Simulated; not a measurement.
Species: C3H7F, charge 0, multiplicity 1. SMILES: CCCF
Geometry: optimised at B3LYP-D3(BJ)/def2-TZVP.

Property: atomisation energy, in kcal/mol. Terms: frozen cores in correlated levels; atomisation electronic, to ground-state atoms; LANL2DZ all-electron up to Ne; 6-31G* and kin with 6d, 5d where marked; 6-311+G** with 5d; non-relativistic; open shells spin-unrestricted; no spin-orbit coupling. Basis-set limits of correlation are two-point, X^-3; Hartree-Fock from the larger set. The bracket is a focal-point correction in the basis named. First-principles rows: single points at B3LYP-D3(BJ) geometries.

Coupled cluster is a level with limits of its own, used here on species with T1 under 0.025 (0.045 for open shells) and stable references: RI-MP2/CBS(aug-cc-pVTZ,aug-cc-pVQZ)+[CCSD(T)-MP2]/aug-cc-pVTZ.

Value to compare with, RI-MP2/CBS(aug-cc-pVTZ,aug-cc-pVQZ)+[CCSD(T)-MP2]/aug-cc-pVTZ: 1015.3 kcal/mol.

```json
[
 {"level": "MP2/STO-3G", "program": "unnamed code", "atomisation energy (kcal/mol)": "1018.8", "difference": "3.5"},
 {"level": "MP2/3-21G", "program": "unnamed code", "atomisation energy (kcal/mol)": "883.6", "difference": "-131.7"},
 {"level": "MP2/LANL2DZ", "program": "unnamed code", "atomisation energy (kcal/mol)": "865.4", "difference": "-149.9"},
 {"level": "MP2/6-31G*", "program": "unnamed code", "atomisation energy (kcal/mol)": "941.9", "difference": "-73.4"},
 {"level": "MP2/6-311+G**", "program": "unnamed code", "atomisation energy (kcal/mol)": "971.2", "difference": "-44.1"}
]
```

Among the 5 habitual levels, MP2/LANL2DZ lies farthest from RI-MP2/CBS(aug-cc-pVTZ,aug-cc-pVQZ)+[CCSD(T)-MP2]/aug-cc-pVTZ (-149.9 kcal/mol) and MP2/STO-3G nearest (3.5); 1 of 5 lie above it, and their mean absolute difference is 80.5 kcal/mol, the median 73.4. One case shows no general order.

The sets are all those run for this method; left out are runs that failed, that the program found above a lower state of the same kind, or whose <S^2> lies over 0.5 above the pure value.
